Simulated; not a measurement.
The numbers below are computed, except where a source is named.
All-electron atom: Rn14+ in [Xe] 4f14 5d4.

Code: a radial shooting solver on a logarithmic mesh with Libxc functionals. Model: scalar-relativistic Kohn-Sham, Slater X-alpha with alpha = 0.667, spin-polarised, spherical densities, point nucleus; open shells are filled with parallel spins first (spin-orbit coupling, left out, can overturn this in heavy ions).

Energy parts (eV):
| part | energy |
|---|---|
| total | -638781.29 |
| kinetic | 733371.12 |
| electron-nucleus | -1585083.30 |
| Hartree | 223531.26 |
| exchange | -10600.37 |

Orbitals (lengths in bohr, moments of r in powers of bohr; <r^-3> diverges for s and p1/2; r(max) is where P^2 peaks):
| orbital | occ. | eigenvalue (eV) | <r^-3> | <r> | <r^4> | r(max) |
|---|---|---|---|---|---|---|
| 1s up | 1 | -98842.33 | - | 0.01504 | 2.782e-07 | 0.009123 |
| 1s down | 1 | -98842.31 | - | 0.01504 | 2.781e-07 | 0.009123 |
| 2s up | 1 | -18216.73 | - | 0.06325 | 0.00003933 | 0.05342 |
| 2s down | 1 | -18215.98 | - | 0.06325 | 0.00003933 | 0.05342 |
| 2p up | 3 | -15486.79 | 35840 | 0.05801 | 0.00003377 | 0.04491 |
| 2p down | 3 | -15486.14 | 35840 | 0.05801 | 0.00003377 | 0.04491 |
| 3s up | 1 | -4663.581 | - | 0.1632 | 0.001399 | 0.1508 |
| 3s down | 1 | -4663.161 | - | 0.1632 | 0.001399 | 0.1508 |
| 3p up | 3 | -3892.041 | 8472 | 0.1660 | 0.001599 | 0.1520 |
| 3p down | 3 | -3891.599 | 8472 | 0.1660 | 0.001599 | 0.1520 |
| 3d up | 5 | -3154.009 | 995.8 | 0.1506 | 0.001227 | 0.1238 |
| 3d down | 5 | -3153.402 | 995.7 | 0.1506 | 0.001227 | 0.1238 |
| 4s up | 1 | -1306.529 | - | 0.3563 | 0.02943 | 0.3372 |
| 4s down | 1 | -1305.729 | - | 0.3563 | 0.02940 | 0.3372 |
| 4p up | 3 | -1053.516 | 2153 | 0.3812 | 0.03987 | 0.3574 |
| 4p down | 3 | -1052.696 | 2153 | 0.3811 | 0.03977 | 0.3575 |
| 4d up | 5 | -776.2434 | 227.2 | 0.3976 | 0.05143 | 0.3616 |
| 4d down | 5 | -775.2754 | 227.4 | 0.3973 | 0.05113 | 0.3617 |
| 4f up | 7 | -473.7222 | 48.71 | 0.4033 | 0.06723 | 0.3191 |
| 4f down | 7 | -472.6076 | 48.87 | 0.4022 | 0.06610 | 0.3190 |
| 5s up | 1 | -448.8967 | - | 0.7472 | 0.5369 | 0.7109 |
| 5s down | 1 | -444.4908 | - | 0.7444 | 0.5300 | 0.7085 |
| 5p up | 3 | -370.3807 | 507.6 | 0.8272 | 0.8162 | 0.7831 |
| 5p down | 3 | -365.3386 | 514.3 | 0.8245 | 0.8086 | 0.7801 |
| 5d up | 4 | -279.8233 | 46.99 | 0.9435 | 1.425 | 0.8818 |
| 5d down | 0 | -274.3636 | 47.40 | 0.9423 | 1.427 | 0.8785 |

The highest occupied level is 5d up at -279.82 eV. The density falls to 0.001 e/bohr^3 at r = 2.07 bohr. Spin moment in Bohr magnetons: 4.

Timing: the calculation behind this took 0.29 s (wall time) on one thread (processor not recorded).
